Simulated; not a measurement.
Values are calculated unless marked as measured or tabulated.
Problem. Coherent X-ray form factor from a spherical all-electron density. Level of theory: Dirac Kohn-Sham, BLYP, spin-unpolarised, spherical densities, finite nucleus; Fermi nuclear charge, rms radius of each element as measured or else 0.836 A^(1/3) + 0.57 fm (a radial shooting solver on a logarithmic mesh with Libxc functionals).

| sin(theta)/lambda (1/angstrom) | f0 (electrons) |
|---|---|
| 0.05 | 62.879 |
| 0.1 | 62.518 |
| 0.15 | 61.924 |
| 0.2 | 61.110 |
| 0.25 | 60.091 |
| 0.3 | 58.885 |
| 0.4 | 56.006 |
| 0.5 | 52.662 |
| 0.6 | 49.048 |
| 0.8 | 41.693 |
| 1 | 34.963 |
| 1.25 | 28.113 |
| 1.5 | 23.069 |
| 2 | 17.090 |

The species is in the configuration that NIST lists as its ground one. Which atom or ion scatters so?

Solution. The thorium ion Th27+, [Kr] 4d10 4f14 5s2 5p1. Extrapolating in s^2 from the first two rows gives f0(0) = 63.0, near the electron count 63; among species with that count, the fall with angle is slower the higher Z, and the table is that of Z = 90; from so few rows the species is fixed only to a neighbour or two.

The calculation behind this took 0.15 s on one thread (processor not recorded).
